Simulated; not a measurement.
Values are calculated unless marked as measured or tabulated.
Ionisation of Lr, [Rn] 5f14 7s2 7p1, to Lr+, [Rn] 5f14 7s2, under several functionals. Dirac Kohn-Sham, spin-unpolarised, spherical densities, point nucleus; open shells fill j = l - 1/2 first; a radial shooting solver on a logarithmic mesh with Libxc functionals.

functional         E(Lr) (hartree)  Exc (hartree)  IE (eV)  -e(HOMO) (eV)  <r> HOMO (bohr)  IE error (eV)
XLYP                   -37788.7528      -598.6474    4.633          2.261            4.556         -0.327
PBEsol                 -37776.7275      -586.5290    4.714          2.388            4.450         -0.246
exchange-only B88      -37781.3472      -591.1818    4.110          1.816            4.701         -0.850
SOGGA                  -37775.8877      -585.6855    4.626          2.316            4.467         -0.334
BP86                   -37788.9538      -598.8640    4.842          2.501            4.446         -0.118
exchange-only LDA      -37755.8884      -565.4999    4.026          1.730            4.666         -0.934
BLYP                   -37787.0670      -596.9469    4.606          2.238            4.530         -0.354
Wu-Cohen GGA           -37783.2882      -593.1519    4.705          2.378            4.430         -0.255

NIST Atomic Spectra Database: 4.96 eV (measured). Closest: BP86. The Delta-SCF values span 0.82 eV, the total energies 33.07 hartree. The highest occupied level is 7p1/2. Spin polarisation and multiplet splitting are left out, so open shells lie too high by an amount that depends on their filling.

Beside tabulated values, note that spin-unpolarised runs miss the spin-polarisation part of the exchange energy of open shells.

Cost: 16 timed runs behind this needed 0.21 to 0.28 s of wall time each (median 0.25 s), on one thread (processor not recorded).
